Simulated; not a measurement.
Effect of the nuclear size on neutral moscovium, [Rn] 5f14 6d10 7s2 7p3. Method: Dirac Kohn-Sham, BLYP, spin-unpolarised, spherical densities, finite nucleus; open shells fill j = l - 1/2 first; Fermi nuclear charge, rms radius 6.1 fm; computed with a radial shooting solver on a logarithmic mesh with Libxc functionals. The rms radius is varied about that value; shifts are against it.

| rms radius (fm) | total energy shift (eV) | density at nucleus (e/bohr^3) | 1s1/2 shift (meV) | 2s1/2 shift (meV) | 6s1/2 shift (meV) | 6p1/2 shift (meV) | 7s1/2 shift (meV) | 7p1/2 shift (meV) | 7p3/2 shift (meV) |
|---|---|---|---|---|---|---|---|---|---|
| 5.4078 | -792 | 5.204e+07 | -277000 | -61300 | -329 | -51.1 | -44.1 | -1.84 | 2.76 |
| 5.7923 | -354 | 4.859e+07 | -124000 | -27400 | -147 | -22.9 | -19.7 | -0.825 | 1.24 |
| 6.1036 | 0 | 4.611e+07 | 0.000 | 0.000 | 0.000 | 0.000 | 0.000 | 0.000 | 0.000 |
| 6.4027 | 341 | 4.396e+07 | 119000 | 26300 | 141 | 22.1 | 18.9 | 0.797 | -1.19 |
| 7.0191 | 1040 | 4.01e+07 | 365000 | 80600 | 432 | 67.8 | 57.8 | 2.46 | -3.65 |

Slopes of the eigenvalues against <r^2> in GHz/fm^2, as finite differences over the two radii next to the reference (eigenvalue slopes, not the field-shift constants of lines): 1s1/2 7890000, 2s1/2 1750000, 6s1/2 9370, 6p1/2 1460, 7s1/2 1260, 7p1/2 52.7, 7p3/2 -78.8.

Cost: 5 timed runs behind this took 0.23 s of wall time each, on one thread (processor not recorded).
